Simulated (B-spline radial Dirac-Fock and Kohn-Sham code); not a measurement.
Z = 114 (flerovium), transition energy 172 keV. The computed values come from a B-spline atomic structure program: a Dirac-Hartree-Slater potential of the neutral atom with a Latter tail (no hole, which puts coefficients of high multipoles low close above an edge), finite nucleus with surface currents. The K shell is not open to conversion at this energy. Subshells that would emit electrons below 1 keV are left out.

**Question.** A pure transition shows α(L) = 6.27, L1/L2 = 0.122 and L1/L3 = 0.384. What is its multipolarity?
A. E4
B. E1
C. M1
D. E2
E. M4
F. M2
G. M3
H. E3

**Answer.** D. For comparison, α(L), L1/L2, L1/L3 are E1 0.0459, 1.05, 2.18; E3 74.7, 0.0897, 0.404; E4 552, 0.0754, 0.366; M1 7.91, 4.58, 612; M2 46.5, 6.41, 5.90; M3 340, 5.48, 0.874; M4 2630, 4.65, 0.324.
